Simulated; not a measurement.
All-electron atom: the technetium ion Tc4+ in [Kr] 4d3. Method: non-relativistic Kohn-Sham, B86b exchange with PBE correlation, spin-polarised, spherical densities, point nucleus; open shells are filled with parallel spins first (spin-orbit coupling, left out, can overturn this in heavy ions); relativity is left out, which matters for an element this heavy; computed with a radial shooting solver on a logarithmic mesh with Libxc functionals.

X-ray form factor f0, the Fourier transform of the density (f0(0) = 39):

| sin(theta)/lambda (1/angstrom) | f0 (electrons) |
|---|---|
| 0.05 | 38.592 |
| 0.1 | 37.432 |
| 0.15 | 35.689 |
| 0.2 | 33.584 |
| 0.25 | 31.338 |
| 0.3 | 29.130 |
| 0.4 | 25.235 |
| 0.5 | 22.216 |
| 0.6 | 19.901 |
| 0.8 | 16.338 |
| 1 | 13.320 |
| 1.25 | 10.203 |
| 1.5 | 8.023 |
| 2 | 5.835 |

Run time: the calculation behind this took 0.16 s of wall time on one thread (processor not recorded).
